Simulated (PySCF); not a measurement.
A side-by-side comparison of computed properties.

First species: C4H7NSi.
SMILES: `C/C=C\[SiH2]C#N`

Second species: C4H7NSi.
Geometry (GFN2-xTB, Å), atoms numbered from 1 in this order:
```
atom  x, y, z in Å
C1    -2.289   -0.845   -0.186
N2    -2.342    0.558   -0.449
C3    -1.292    1.256   -0.525
C4     0.054    0.828   -0.377
C5     1.193    0.440   -0.247
Si6    2.941   -0.123   -0.040
H7    -1.277   -1.238   -0.028
H8    -2.902   -1.042    0.694
H9    -2.754   -1.360   -1.029
H10   -1.424    2.316   -0.728
H11    3.127   -1.322   -0.862
H12    3.138   -0.427    1.379
H13    3.823    0.959   -0.480
```

Levels: PBE0/def2-SVPD for dipole moment, HOMO energy, LUMO energy, HOMO–LUMO gap, static isotropic polarisability and electronic spatial extent ⟨r²⟩ about the centre of nuclear charge; TDDFT PBE0/def2-SVPD for lowest singlet excitation; TDA PBE0/def2-SVPD for lowest triplet excitation (Tamm–Dancoff); GFN2-xTB for rotational constant A and rotational constant C. Geometries: GFN2-xTB. Each species is one conformer at its optimised geometry, gas phase, non-relativistic unless stated. Electronic properties by PySCF.

Dipoles, sizes and rotational constants follow the conformer. The torsions of the flexible species, by atom-mapped SMILES:
- `[CH3:1]/[CH:2]=[CH:3]\[SiH2:4][C:5]#[N:6]`: C2–C3–Si4–C5 52°

| property | column X | column Y |
| --- | --- | --- |
| dipole moment | 3.91 D | 1.67 D |
| HOMO energy | -8.06 eV | -7.51 eV |
| LUMO energy | -0.98 eV | -1.60 eV |
| HOMO–LUMO gap | 7.08 eV | 5.91 eV |
| lowest singlet excitation | 6.47 eV | 4.19 eV |
| lowest triplet excitation (Tamm–Dancoff) | 4.12 eV | 3.41 eV |
| static isotropic polarisability | 76.8 au | 87.0 au |
| electronic spatial extent ⟨r²⟩ about the centre of nuclear charge | 822 bohr² | 1166 bohr² |
| rotational constant A | 3.866 GHz | 9.100 GHz |
| rotational constant C | 1.496 GHz | 0.969 GHz |

**Question.** Which column belongs to which species?

**Answer.** Column X is the first species and column Y the second. The first has 13 atoms and 52 electrons, the second 13 and 52.

**Question.** How does each property change from the first species to the second?

**Answer.** dipole moment -2.24 D; HOMO energy +0.55 eV; LUMO energy -0.62 eV; HOMO–LUMO gap -1.17 eV; lowest singlet excitation -2.28 eV; lowest triplet excitation (Tamm–Dancoff) -0.71 eV; static isotropic polarisability +10.2 au; electronic spatial extent ⟨r²⟩ about the centre of nuclear charge +344 bohr²; rotational constant A +5.234 GHz; rotational constant C -0.527 GHz.

On the first: The polarisability is 11.38 Å³ as a volume (1 au = 0.148185 Å³), or 1.48 au for each of the 52 electrons. S1 lies 0.61 eV below the HOMO–LUMO gap; its leading configuration is HOMO→LUMO, weight 0.64.

On the second: In atomic units the dipole is 0.66 e·bohr (1 au = 2.5417 D). The vertical singlet–triplet gap S1 − T1 is 0.78 eV (TDDFT singlet less Tamm–Dancoff triplet; S1: HOMO→LUMO, weight 0.98; T1: HOMO→LUMO, weight 0.95).

Time and hardware: of two timed runs behind this (TDDFT PBE0/def2-SVPD; inputs of 13 atoms), the shorter took 24 s of wall time and the longer 41 s, on one thread of Arm Neoverse N1 or Arm Neoverse V2. The hosts were shared, so the times are rough.
